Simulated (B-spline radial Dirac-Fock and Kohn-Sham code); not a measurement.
## EELS cross sections of the Au N1 (4s) edge

System: the free gold atom, [Xe] 4f14 5d10 6s1. These are calculated numbers from an atomic code on a B-spline grid; the model is the first Born approximation with generalised oscillator strengths from a Dirac-Hartree-Slater potential (longitudinal and transverse terms; continuum final states only, so no white lines or fine structure). The edge is taken at 762.1 eV (tabulated value).

Generalised oscillator strength df/dE of the whole subshell in 10⁻³ per eV, against momentum transfer:

```
q (1/a₀)  40 eV above  200 eV above  250 eV above  300 eV above
  0.0400        0.458         0.400         0.380         0.362
  0.0695        0.458         0.400         0.380         0.362
   0.121        0.458         0.400         0.381         0.362
   0.210        0.458         0.401         0.381         0.362
   0.365        0.459         0.401         0.381         0.363
   0.634        0.458         0.403         0.384         0.365
    1.10        0.457         0.408         0.390         0.372
    1.91        0.448         0.423         0.409         0.393
    3.33        0.420         0.465         0.468         0.463
    5.78        0.582         0.593         0.641         0.675
    10.0        0.393         0.452         0.486         0.527
    17.5      0.00231       0.00488       0.00575       0.00680
    30.3     0.000701       0.00105       0.00113       0.00120
```

As q goes to zero the values tend to the optical oscillator strength. At 300 eV above the edge the largest value on this grid is at q = 5.78 per a₀; a free electron at rest would take up the loss of 1062 eV at q = 8.84 per a₀, where the Bethe ridge forms once the loss is well above the edge energy.
